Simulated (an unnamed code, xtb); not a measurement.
Stretching the B1–H2 bond in BBrH2 (SMILES BBr) (multiplicity 1 held, fragments rigid). Energies count from the point at 1.183 Å.
Geometry at that point (charge 0, multiplicity 1):
| atom | x (Å) | y (Å) | z (Å) |
|---|---|---|---|
| B | -0.8490 | -1.2912 | 0.2112 |
| H | -0.4717 | -2.0737 | 1.0149 |
| H | -1.8265 | -1.4215 | -0.4431 |
| Br | 0.1869 | 0.2843 | -0.0465 |

```json
[
 {"level": "GFN2-xTB", "energy at R = 3.787 Å (kJ/mol)": "529.8", "cost": "-"},
 {"level": "R-HF/cc-pVDZ", "energy at R = 3.787 Å (kJ/mol)": "741.3", "cost": "-"},
 {"level": "U-HF/cc-pVDZ", "energy at R = 3.787 Å (kJ/mol)": "364.7", "cost": "-"},
 {"level": "R-MP2/cc-pVDZ", "energy at R = 3.787 Å (kJ/mol)": "580.3", "cost": "-"},
 {"level": "U-MP2/cc-pVDZ", "energy at R = 3.787 Å (kJ/mol)": "429.6", "cost": "-"},
 {"level": "R-SCS-MP2/cc-pVDZ", "energy at R = 3.787 Å (kJ/mol)": "556.0", "cost": "-"},
 {"level": "U-SCS-MP2/cc-pVDZ", "energy at R = 3.787 Å (kJ/mol)": "439.1", "cost": "-"},
 {"level": "R-CCSD/cc-pVDZ", "energy at R = 3.787 Å (kJ/mol)": "475.7", "cost": "-"},
 {"level": "U-CCSD/cc-pVDZ", "energy at R = 3.787 Å (kJ/mol)": "438.7", "cost": "-"},
 {"level": "R-CCSD(T)/cc-pVDZ", "energy at R = 3.787 Å (kJ/mol)": "407.4", "cost": "-"},
 {"level": "U-CCSD(T)/cc-pVDZ", "energy at R = 3.787 Å (kJ/mol)": "438.6", "cost": "-"},
 {"level": "R-CCSDT/cc-pVDZ", "energy at R = 3.787 Å (kJ/mol)": "438.6", "cost": "-"},
 {"level": "R-CCSDT(Q)/cc-pVDZ", "energy at R = 3.787 Å (kJ/mol)": "435.5", "cost": "-"},
 {"level": "CASSCF(2,2)/cc-pVDZ", "energy at R = 3.787 Å (kJ/mol)": "401.3", "cost": "-"},
 {"level": "SC-NEVPT2 on CASSCF(2,2)/cc-pVDZ", "energy at R = 3.787 Å (kJ/mol)": "425.6", "cost": "×1"},
 {"level": "FIC-NEVPT4(SD) on CASSCF(2,2)/cc-pVDZ", "energy at R = 3.787 Å (kJ/mol)": "436.1", "cost": "×1"},
 {"level": "FIC-MRCISD on CASSCF(2,2)/cc-pVDZ", "energy at R = 3.787 Å (kJ/mol)": "434.3", "cost": "-"},
 {"level": "FIC-MRCISD+Q on CASSCF(2,2)/cc-pVDZ", "energy at R = 3.787 Å (kJ/mol)": "437.1", "cost": "×1"}
]
```

The rows run from 364.7 (U-HF/cc-pVDZ) to 741.3 kJ/mol (R-HF/cc-pVDZ). In cc-pVDZ the value moves U-HF 364.7, U-MP2 429.6, U-CCSD 438.7, U-CCSD(T) 438.6, a shift of 73.9 from U-HF to U-CCSD(T). With the bond this far stretched, R-CCSD ends too high (475.7) and the perturbative triples of R-CCSD(T) overshoot and end too low (407.4), beside 435.5 from R-CCSDT(Q) and 437.1 from FIC-MRCISD+Q: both are failures of these methods on a closed-shell reference, not the bond's true energy.

R- and RO- levels are restricted; in cc, def2 and unpolarised 6-31G sets they are followed outwards from rest. Unrestricted levels (U-) break spin symmetry where that is lower. Active spaces are followed from a long bond inwards. Levels need not reach the same state.

Frozen-core correlation. Filled d and f shells under p-block atoms count as core.

Doubts at one or more of the structures used: a restricted determinant that unrestricted orbitals would lower (R-HF/cc-pVDZ, R-MP2/cc-pVDZ, R-SCS-MP2/cc-pVDZ, R-CCSD/cc-pVDZ, R-CCSD(T)/cc-pVDZ, R-CCSDT/cc-pVDZ, R-CCSDT(Q)/cc-pVDZ); a spin-contaminated determinant (U-HF/cc-pVDZ, U-MP2/cc-pVDZ, U-SCS-MP2/cc-pVDZ, U-CCSD/cc-pVDZ, U-CCSD(T)/cc-pVDZ); other coupled-cluster roots lie near (R-CCSD/cc-pVDZ, R-CCSD(T)/cc-pVDZ, R-CCSDT/cc-pVDZ, R-CCSDT(Q)/cc-pVDZ); T1 above 0.05 (R-CCSD/cc-pVDZ, R-CCSD(T)/cc-pVDZ, R-CCSDT/cc-pVDZ, R-CCSDT(Q)/cc-pVDZ).

Programs: the unnamed code with Gaussian orbitals; xtb for the GFN methods. Values without a source in brackets are computed. The GFN methods have no spin term and hold the electronic entropy of 300 K.

Costs are rough ratios of core time to FIC-NEVPT4(SD) on CASSCF(2,2)/cc-pVDZ (about 3 s over the structures, on one shared machine); a dash marks a level with no comparable run of its own.
